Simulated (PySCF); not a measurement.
Cd (SMILES [Cd]), singlet (core potentials on Cd); PySCF with HF/def2-SVP.

A correct input:

Here is a job for PySCF.
```python
from pyscf import gto, scf

mol = gto.M(
    atom='''
Cd    0.00000000    0.00000000    0.00000000
''',
    basis='def2-svp',
    ecp={'Cd': 'def2-svp'},
    verbose=4,
)

mf = scf.RHF(mol)
mf.kernel()
```

It converges to -166.84661 Eh.

Edit:
```diff
     ecp={'Cd': 'def2-svp'},
+    charge=1,
 )
```

Question: What happens when this is run?

Answer: The charge was typed as 1. The program stops before any SCF cycle: `RuntimeError: Electron number 19 and spin 0 are not consistent`.

Edit:
```diff
     atom='''
+Cd    0.00000000    0.00000000    0.00000000
```

Question: Predict the outcome of the edited job.

Answer: The line of atom 1 was pasted twice. The program stops before any SCF cycle: `RuntimeError: Ill geometry`.

Edit:
```diff
 ''',
-    basis='def2-svp',
-    ecp={'Cd': 'def2-svp'},
+    basis='6-311g**',
 )
```

Question: What happens when this is run?

Answer: 6-311G** has no functions for one of the elements. The program stops before any SCF cycle: `pyscf.lib.exceptions.BasisNotFoundError: Basis set not found for Cd in 6-311g**`.
